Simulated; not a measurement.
C₁₂H₂₄Br₃O₃V⁺, that is fac-VBr3(THF)3 with one electron fewer. The state is a doublet with charge 1. Geometry PBE-D4/def2-SVP, that of the neutral triplet.

```xyz
43

V    -1.002    1.241    0.213
Br   -0.493    3.385   -0.846
O    -1.211   -0.881    0.812
C    -1.318   -1.909   -0.215
C    -1.932   -3.112    0.489
C    -2.889   -2.426    1.472
C    -2.061   -1.243    1.953
H    -0.307   -2.082   -0.634
H    -1.987   -1.526   -1.016
H    -2.439   -3.795   -0.220
H    -1.157   -3.693    1.033
H    -3.789   -2.059    0.938
H    -3.216   -3.078    2.306
H    -2.651   -0.351    2.232
H    -1.389   -1.510    2.798
Br   -3.327    1.038   -0.518
O     1.079    0.951    0.912
C     1.372   -0.101    1.876
C     2.706    0.289    2.499
C     2.587    1.817    2.527
C     1.934    2.112    1.185
H     1.377   -1.069    1.337
H     0.559   -0.109    2.634
H     2.846   -0.165    3.499
H     3.553   -0.029    1.855
H     1.912    2.135    3.348
H     3.557    2.339    2.648
H     1.295    3.014    1.170
H     2.676    2.182    0.359
Br   -1.420    2.059    2.478
O    -0.204    0.349   -1.649
C     1.222    0.450   -1.937
C     1.342    0.229   -3.439
C     0.057    0.894   -3.945
C    -0.961    0.455   -2.902
H     1.751   -0.298   -1.314
H     1.557    1.470   -1.651
H     2.267    0.677   -3.852
H     1.348   -0.855   -3.683
H     0.162    1.998   -3.921
H    -0.231    0.590   -4.970
H    -1.791    1.166   -2.737
H    -1.384   -0.550   -3.122
```

Single mean-field runs in def2-TZVP are fitted with def2-universal-jkfit.

Question: Estimate the α-spin orbital energies around the gap (eV) with PBE-D4/def2-TZVP, r2SCAN-D4/def2-TZVP, PBE0-D4/def2-TZVP.

Answer: 
```json
{"orbital": "HOMO−5", "PBE-D4/def2-TZVP": "-10.28", "r2SCAN-D4/def2-TZVP": "-10.62", "PBE0-D4/def2-TZVP": "-11.77"}
{"orbital": "HOMO−4", "PBE-D4/def2-TZVP": "-10.26", "r2SCAN-D4/def2-TZVP": "-10.59", "PBE0-D4/def2-TZVP": "-11.75"}
{"orbital": "HOMO−3", "PBE-D4/def2-TZVP": "-9.98", "r2SCAN-D4/def2-TZVP": "-10.28", "PBE0-D4/def2-TZVP": "-11.20"}
{"orbital": "HOMO−2", "PBE-D4/def2-TZVP": "-9.97", "r2SCAN-D4/def2-TZVP": "-10.27", "PBE0-D4/def2-TZVP": "-11.20"}
{"orbital": "HOMO−1", "PBE-D4/def2-TZVP": "-9.82", "r2SCAN-D4/def2-TZVP": "-10.11", "PBE0-D4/def2-TZVP": "-11.12"}
{"orbital": "HOMO", "PBE-D4/def2-TZVP": "-8.90", "r2SCAN-D4/def2-TZVP": "-9.59", "PBE0-D4/def2-TZVP": "-10.97"}
{"orbital": "LUMO", "PBE-D4/def2-TZVP": "-8.66", "r2SCAN-D4/def2-TZVP": "-8.92", "PBE0-D4/def2-TZVP": "-8.26"}
{"orbital": "LUMO+1", "PBE-D4/def2-TZVP": "-8.65", "r2SCAN-D4/def2-TZVP": "-8.91", "PBE0-D4/def2-TZVP": "-8.25"}
{"orbital": "LUMO+2", "PBE-D4/def2-TZVP": "-7.09", "r2SCAN-D4/def2-TZVP": "-7.26", "PBE0-D4/def2-TZVP": "-6.64"}
{"orbital": "LUMO+3", "PBE-D4/def2-TZVP": "-7.07", "r2SCAN-D4/def2-TZVP": "-7.23", "PBE0-D4/def2-TZVP": "-6.62"}
{"orbital": "LUMO+4", "PBE-D4/def2-TZVP": "-3.45", "r2SCAN-D4/def2-TZVP": "-2.90", "PBE0-D4/def2-TZVP": "-2.65"}
{"orbital": "LUMO+5", "PBE-D4/def2-TZVP": "-2.86", "r2SCAN-D4/def2-TZVP": "-2.50", "PBE0-D4/def2-TZVP": "-1.86"}
{"orbital": "β HOMO", "PBE-D4/def2-TZVP": "-9.87", "r2SCAN-D4/def2-TZVP": "-10.22", "PBE0-D4/def2-TZVP": "-11.18"}
{"orbital": "β LUMO", "PBE-D4/def2-TZVP": "-8.03", "r2SCAN-D4/def2-TZVP": "-7.95", "PBE0-D4/def2-TZVP": "-7.20"}
```

Wall-clock times with 43 atoms in the input: PBE-D4/def2-TZVP single point, 9.5 s; r2SCAN-D4/def2-TZVP single point, 11 s; PBE0-D4/def2-TZVP single point, 17 s. They ran on one NVIDIA H100 GPU, with 4 threads of AMD EPYC 7R13. Launch command: `dft run in.yaml --threads 4 --pin off --events-out ev --progress --plain --max-ram 46080MiB --backend cuda --devices 0, --max-vram 37GiB`. Each time covers all that its run computed. The hosts and some GPUs were shared, and the program was a development build.
